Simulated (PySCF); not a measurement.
The vertical singlet excitations below were computed for one of the candidates. Method: PySCF 2.14.0, density-fitted response routines, TDDFT CAM-B3LYP/def2-SVPD, vertical, gas phase, core orbitals frozen in the response. Geometries: GFN2-xTB, one conformer each.

```json
{"state": "S1", "E (eV)": "4.92", "f": "0.0000"}
{"state": "S2", "E (eV)": "5.92", "f": "0.0001"}
{"state": "S3", "E (eV)": "6.17", "f": "0.032"}
{"state": "S4", "E (eV)": "6.52", "f": "0.109"}
{"state": "S5", "E (eV)": "6.66", "f": "0.0008"}
{"state": "S6", "E (eV)": "7.45", "f": "0.0079"}
{"state": "S7", "E (eV)": "7.67", "f": "0.117"}
{"state": "S8", "E (eV)": "7.94", "f": "0.0028"}
```

Orbital energies (eV): HOMO-3 -11.24, HOMO-2 -10.95, HOMO-1 -10.28, HOMO -10.04, LUMO -0.79, LUMO+1 0.42, LUMO+2 0.93.

**Question.** Which structure fits?
A. `NC(=O)C#CC(F)(F)F`
B. `C#C[Si@@](F)(CC)[SiH2]O`
C. `FC(F)OC1OCCO1`
D. `C#CC1=CC(C)=C[C@@H]1F`

**Answer.** A. Its S1 lies at 4.92 eV; the nearest of the others has S1 at 5.41 eV. S1 is HOMO→LUMO (94%). Löwdin shares by element: HOMO oxygen 67%, carbon 26% or more; LUMO carbon 60% or more, oxygen 16% (atoms not listed hold the other 24%). At the same level the other candidates give, for their lowest levels:
- `C#CC1=CC(C)=C[C@@H]1F`: 3.99 eV (f 0.161); 5.04 eV (f 0.003); 5.92 eV (f 0.005); 6.05 eV (f 0.072); 6.27 eV (f 0.023); T1 2.30 eV; HOMO -7.62, LUMO -0.78 eV
- `FC(F)OC1OCCO1`: 7.95 eV (f 0.002); 8.50 eV (f 0.002); 8.55 eV (f 0.002); 8.94 eV (f 0.005); 9.14 eV (f 0.004); T1 7.76 eV; HOMO -10.02, LUMO 1.05 eV
- `C#C[Si@@](F)(CC)[SiH2]O`: 5.41 eV (f 0.009); 6.07 eV (f 0.006); 6.17 eV (f 0.001); 6.43 eV (f 0.001); 7.00 eV (f 0.073); T1 4.88 eV; HOMO -9.08, LUMO -0.25 eV

The values belong to the conformer `[NH2:1][C:2](=[O:3])[C:4]#[C:5][C:6]([F:7])([F:8])[F:9]`: H–N1–C2–O3 180°, H–N1–C2–O3 0°.
Triplets come from the Tamm–Dancoff approximation.

Time and hardware: 4 timed runs behind this (TDDFT CAM-B3LYP/def2-SVPD; inputs of 11 to 17 atoms) took 37 s to 1.8 min of wall time each, on one thread of AMD EPYC 9R45 or Arm Neoverse V1 (where recorded). Some hosts were shared, so the times are rough.
